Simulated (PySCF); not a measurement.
HBCl₂, singlet, at a GFN2-xTB geometry.

Input for PySCF:
```python
from pyscf import gto, scf, dft, solvent

mol = gto.M(
    atom='''
B    -0.50500940   -0.30371861   -0.36257489
H    -1.36125773   -0.81867646   -0.97732413
Cl   -0.33815679    1.38907437   -0.39373402
Cl    0.56676295   -1.25158792    0.55786334
''',
    basis='6-31+g*',
    verbose=3,
)

mf = dft.RKS(mol)
mf.xc = 'pbe0'
mf = mf.PCM()
mf.with_solvent.method = 'SS(V)PE'
mf.with_solvent.eps = 4.7113
mf.kernel()
mf.analyze()
```

**Question.** What is the computed dipole moment (PBE0/6-31+G*, SS(V)PE(chloroform) run with PySCF)?

**Answer.** 0.60 D

**Question.** Predict the HOMO energy from PBE0/6-31+G*, SS(V)PE(chloroform).

**Answer.** -9.24 eV

**Question.** What number of basis functions does PBE0/6-31+G*, SS(V)PE(chloroform) give?

**Answer.** 64

**Question.** Give the total energy at the level PBE0/6-31+G*, SS(V)PE(chloroform).

**Answer.** -945.5453 Eh

**Question.** Predict the HOMO-LUMO gap from PBE0/6-31+G*, SS(V)PE(chloroform).

**Answer.** 7.71 eV

**Question.** Give the nuclear repulsion energy at the level PBE0/6-31+G*, SS(V)PE(chloroform).

**Answer.** 114.1797 Eh
